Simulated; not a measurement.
Bk55+, configuration [Kr] 4d6 (the NIST ground configuration). Method: scalar-relativistic Kohn-Sham, PBEsol, spin-polarised, spherical densities, finite nucleus; open shells are filled with parallel spins first (spin-orbit coupling, left out, can overturn this in heavy ions); Fermi nuclear charge, rms radius 5.82 fm (estimated from 0.836 A^(1/3) + 0.57 fm); computed with a radial shooting solver on a logarithmic mesh with Libxc functionals.

Normalised radial functions P(r) = r R(r), r in bohr:

r,4d up
0.00134,0.0002
0.001905,0.0005
0.002731,0.0013
0.003914,0.0032
0.005566,0.0081
0.007978,0.0203
0.01134,0.0490
0.01626,0.1159
0.02312,0.2539
0.03314,0.5174
0.0475,0.9184
0.06753,1.3052
0.0968,1.2700
0.1376,0.3270
0.1973,-1.3040
0.2805,-2.1407
0.4021,-1.3872
0.5763,-0.3472
0.8195,-0.0270

4d up: eigenvalue -3398.6 eV, 1 radial node at r = 0.149 bohr, <r> = 0.288 bohr, 90 % of the charge inside 0.419 bohr.

The run behind this took 0.19 s (wall time) on one thread (processor not recorded).
